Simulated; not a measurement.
H₄F₂Ga₂, singlet, geometry from GFN2-xTB (such geometries of metal compounds can be far from the true shape). Base run: B3LYP/6-31G.

Here is a job for the program.
Input:
```yaml
crystal:
  periodic: [false, false, false]
  atoms:
    - {symbol: Ga, position_ang: [1.56446201, 0.01320108, 0.00068489]}
    - {symbol: Ga, position_ang: [-1.56446201, -0.01320108, -0.00068489]}
    - {symbol: F, position_ang: [-0.01047728, 1.24119614, 0.00902794]}
    - {symbol: H, position_ang: [2.15845771, 0.00795785, 1.41089961]}
    - {symbol: H, position_ang: [2.15951905, 0.02847765, -1.40900930]}
    - {symbol: F, position_ang: [0.01047728, -1.24119614, -0.00902794]}
    - {symbol: H, position_ang: [-2.15951905, -0.02847765, 1.40900930]}
    - {symbol: H, position_ang: [-2.15845771, -0.00795785, -1.41089961]}
basis:
  gaussian:
    orbitals: 6-31G
hamiltonian:
  xc: b3lyp
```

Each row names what was changed in the base input (with any setting that the change needs).

```csv
change,E (Eh)
base,-4051.30078
functional = revpbe,-4050.82600
functional = pbe,-4050.39531
functional = b3lyp; dispersion = d3bj,-4051.30943
functional = hf,-4047.13756
functional = SVWN5,-4043.83686
functional = hse06,-4050.48552
functional = pbe0,-4050.49487
functional = blyp,-4051.29354
functional = b3lyp5,-4050.97132
functional = wB97X,-4051.24993
functional = B97M-V,-4050.39803
functional = lc_wpbe,-4050.57745
```

Total energies compare only within one method and basis.
